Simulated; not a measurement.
Fe V, configuration [Ar] 3d4. All-electron calculation, Dirac Kohn-Sham, BLYP, spin-unpolarised, spherical densities, finite nucleus; open shells fill j = l - 1/2 first; Fermi nuclear charge, rms radius 3.7377 fm. Program: a radial shooting solver on a logarithmic mesh with Libxc functionals.

Unscreened Slater integrals over Kohn-Sham orbitals (cm^-1). Large and small components are both included. Empty in this configuration: 3d5/2.

integral          value
F0(3d3/2,3d3/2)  218320
F2(3d3/2,3d3/2)  103670
F0(3d3/2,3p3/2)  226960
F2(3d3/2,3p3/2)  109150
G1(3d3/2,3p3/2)  134240
G3(3d3/2,3p3/2)   82342
F0(3d3/2,3p1/2)  228040
G1(3d3/2,3p1/2)  135170
F0(3d3/2,3s1/2)  231690
G2(3d3/2,3s1/2)  103120
F0(3d3/2,3d5/2)  217980
F2(3d3/2,3d5/2)  103520
G2(3d3/2,3d5/2)  103430
G4(3d3/2,3d5/2)   64897
F0(3p3/2,3p3/2)  238050
F2(3p3/2,3p3/2)  119600
F0(3p3/2,3p1/2)  239230
G2(3p3/2,3p1/2)  120080
F0(3p3/2,3s1/2)  243040
G1(3p3/2,3s1/2)  161330
F0(3p3/2,3d5/2)  226590
F2(3p3/2,3d5/2)  109000
G1(3p3/2,3d5/2)  134150
G3(3p3/2,3d5/2)   82279
F0(3p1/2,3p1/2)  240430
F0(3p1/2,3s1/2)  244280
G1(3p1/2,3s1/2)  161990
F0(3p1/2,3d5/2)  227670
G3(3p1/2,3d5/2)   82688
F0(3s1/2,3s1/2)  248500
F0(3s1/2,3d5/2)  231300
G2(3s1/2,3d5/2)  103000
F0(3d5/2,3d5/2)  217640
F2(3d5/2,3d5/2)  103380
F4(3d5/2,3d5/2)   64864

The calculation behind this took 0.09 s of wall time on one thread of Intel Xeon Platinum 8488C. The host was shared with other jobs, which can slow a run.
